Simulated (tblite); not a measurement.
Species: C5H7BOS2.
Atom-mapped SMILES: `[CH2:1]=[CH:2][CH2:3][O:4][C:5]1=[CH:6][S:7][BH:8][S:9]1` (hydrogens: H10, H11 on C1; H12 on C2; H13, H14 on C3; H15 on C6; H16 on B8)

Computed with GFN2-xTB (tblite), gas phase: L-BFGS steps from a force-field or distance-geometry start until the largest atomic force falls under 0.01 eV/Å.

Step 98: E = -709.2753 eV
```
atom  x, y, z in Å  |  force x, y, z in eV/Å
C1     -3.2816    1.0227    0.0734   -0.018   0.022  -0.020
C2     -2.3985    0.0701    0.2986    0.010   0.015  -0.034
C3     -0.9357    0.3115    0.4947    0.017   0.006  -0.003
O4     -0.2265   -0.5809   -0.3566   -0.001   0.020   0.000
C5      1.1161   -0.5371   -0.3354   -0.010  -0.010   0.004
C6      1.8579   -1.0280   -1.3427   -0.005   0.009   0.003
S7      3.5911   -1.0259   -1.1769    0.014   0.013   0.005
B8      3.6062   -0.2559    0.4173    0.029  -0.004   0.007
S9      1.9905    0.1099    1.0608   -0.019  -0.004  -0.006
H10    -4.3277    0.8024   -0.0517    0.006   0.021   0.006
H11    -2.9967    2.0607    0.0104   -0.013  -0.019   0.021
H12    -2.6926   -0.9681    0.3401    0.014  -0.024   0.021
H13    -0.6596    0.1170    1.5420    0.001  -0.027   0.002
H14    -0.6685    1.3487    0.2564   -0.015   0.007   0.003
H15     1.4407   -1.4315   -2.2453    0.002  -0.027   0.007
H16     4.5771   -0.0068    1.0033   -0.011   0.001  -0.015
```

Step 99: E = -709.2755 eV
```
atom  x, y, z in Å  |  force x, y, z in eV/Å
C1     -3.2868    1.0214    0.0821    0.016   0.002  -0.020
C2     -2.3981    0.0704    0.2952   -0.006   0.030  -0.041
C3     -0.9356    0.3173    0.4871    0.024   0.009  -0.002
O4     -0.2256   -0.5750   -0.3638    0.001   0.029   0.003
C5      1.1172   -0.5354   -0.3383   -0.009  -0.007   0.000
C6      1.8606   -1.0313   -1.3420   -0.005   0.006   0.008
S7      3.5936   -1.0338   -1.1707    0.005   0.012   0.003
B8      3.6055   -0.2592    0.4211    0.038   0.000   0.005
S9      1.9893    0.1144    1.0586   -0.022  -0.010  -0.016
H10    -4.3321    0.7974   -0.0424    0.006   0.024   0.011
H11    -3.0048    2.0610    0.0272   -0.024  -0.030   0.020
H12    -2.6855   -0.9704    0.3294    0.012  -0.005   0.018
H13    -0.6565    0.1252    1.5339    0.000  -0.030   0.010
H14    -0.6709    1.3557    0.2482   -0.023  -0.010  -0.004
H15     1.4456   -1.4382   -2.2443    0.001  -0.021   0.013
H16     4.5765   -0.0105    1.0072   -0.014   0.001  -0.010
```

Problem. Estimate the geometry and energy of step 100. (The exact step hangs on the optimiser's Hessian estimate; all steps are aligned on step 99, rigid shifts and turns removed.)

Solution. E = -709.2760 eV, largest force 0.042 eV/Å
```
atom  x, y, z in Å  |  force x, y, z in eV/Å
C1     -3.2925    1.0199    0.0932    0.030  -0.017  -0.016
C2     -2.3970    0.0715    0.2899   -0.003   0.026  -0.033
C3     -0.9349    0.3246    0.4765    0.029   0.004   0.003
O4     -0.2252   -0.5671   -0.3752    0.002   0.034   0.002
C5      1.1176   -0.5340   -0.3431    0.000   0.001  -0.007
C6      1.8642   -1.0360   -1.3415   -0.007  -0.005   0.011
S7      3.5966   -1.0417   -1.1627   -0.005   0.005   0.002
B8      3.6031   -0.2623    0.4264    0.034   0.007   0.000
S9      1.9852    0.1203    1.0548   -0.015  -0.016  -0.025
H10    -4.3371    0.7923   -0.0289    0.003   0.025   0.015
H11    -3.0136    2.0604    0.0509   -0.032  -0.011   0.010
H12    -2.6757   -0.9721    0.3168    0.003   0.006   0.008
H13    -0.6519    0.1334    1.5221   -0.002  -0.031   0.021
H14    -0.6724    1.3641    0.2381   -0.031  -0.023  -0.013
H15     1.4530   -1.4506   -2.2425    0.000  -0.008   0.019
H16     4.5729   -0.0136    1.0137   -0.008   0.003   0.001
```

The energy changes by -0.0004 eV. The first-order estimate −F·Δx gives -0.0006 eV and the mean of the old and new forces, exact on a quadratic surface, -0.0004 eV. The step makes an angle of 84° with the force vector and moves no atom by more than 0.025 Å.

What follows is the cost of the whole relaxation. The run took 3.7 s of wall time on one thread of an Intel Xeon at 2.50 GHz, shared host.
